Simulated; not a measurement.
Values are calculated unless marked as measured or tabulated.
Task: Valence configurations of neutral francium (all share [Rn]). Code: a radial shooting solver on a logarithmic mesh with Libxc functionals. Model: Dirac Kohn-Sham, BLYP, spin-unpolarised, spherical densities, point nucleus; open shells are shared between the two j in proportion to 2j + 1. Order these by energy: 7p1; 7s1; 6d0.5 7s0.5; 7s0.5 7p0.5; 6d1.

Result: From the lowest, in eV above it: 7s1 0.000; 7s0.5 7p0.5 0.809; 6d0.5 7s0.5 0.981; 7p1 1.676; 6d1 1.969. NIST lists [Rn] 7s1 as the ground configuration; this level of theory agrees among the configurations tried. The energies are those of spherical spin-averaged densities, not of single terms. No valid solution was reached for [Rn] 5f1.

Timing: 6 timed runs behind this (1 unconverged or failed) lasted 0.26 to 2.3 s of wall time each (median 0.29 s), on one thread (processor not recorded).
